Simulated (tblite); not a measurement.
Question: Give a GFN2-xTB geometry of `C#C[Si@@H](F)SC`.

Answer: 
```
atom  x, y, z in Å
C1    -2.2534   -0.4976    1.5730
C2    -1.6838   -0.3173    0.5293
Si3   -0.7238   -0.1029   -1.0313
F4    -0.5744    1.4906   -1.2348
S5     1.2484   -0.9118   -0.7979
C6     1.9137    0.2478    0.4421
H7    -2.7690   -0.6425    2.4786
H8    -1.3097   -0.6487   -2.2302
H9     1.3451    0.1631    1.3632
H10    2.9460   -0.0385    0.6126
H11    1.8663    1.2604    0.0543
```

Orientation and origin are arbitrary. Atoms count from 1 in this order. Of the pairs four or more bonds apart, F4···H11 is among the closest relative to their van der Waals radii: 2.77 Å, 104 % of the sum of Bondi's values. Si3 (fluorine-bound silicon) is distorted tetrahedral (angles from 105.6° to 116.6°).

Bonds between heavy atoms (Å): C1≡C2 1.203, C2–Si3 1.845, Si3–F4 1.613, Si3–S5 2.144, S5–C6 1.823.

Computed geometry: GFN2-xTB, gas phase.

Point group: C1 (no symmetry element, even within 0.4 Å). Its GFN2-xTB frequencies are all real (lowest 33 cm⁻¹). The numbers are those of one conformer (C2–Si3–S5–C6 -66°).

Wall times with 11 atoms in the input: GFN2-xTB geometry optimisation, 0.47 s; GFN2-xTB harmonic vibrations run, 0.51 s. They ran on one thread of Arm Neoverse N1. Each time covers all that its run computed. The hosts were shared, so the times are rough.
